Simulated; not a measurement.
Problem. Calculated with a radial shooting solver on a logarithmic mesh with Libxc functionals: scalar-relativistic Kohn-Sham, PBE, spin-unpolarised, spherical densities, finite nucleus; Fermi nuclear charge, rms radius of each element as measured or else 0.836 A^(1/3) + 0.57 fm. Response by self-consistent Sternheimer equations with the Hartree and adiabatic LDA kernel, the relativistic mass of each level held fixed and spin-orbit coupling left out. For heavy and open-shell atoms this level of theory can miss by tens of per cent. Rank U+, Os+, Ca+, Sc, Nb+ (NIST ground configurations) by static dipole polarisability, largest first.

Solution. Sc 118.4, U+ 80.33, Ca+ 68.38, Nb+ 31.35, Os+ 27.75 bohr^3.

Time and hardware: 5 timed runs behind this needed 0.25 to 1 s of wall time each (median 0.44 s), on one thread (processor not recorded).
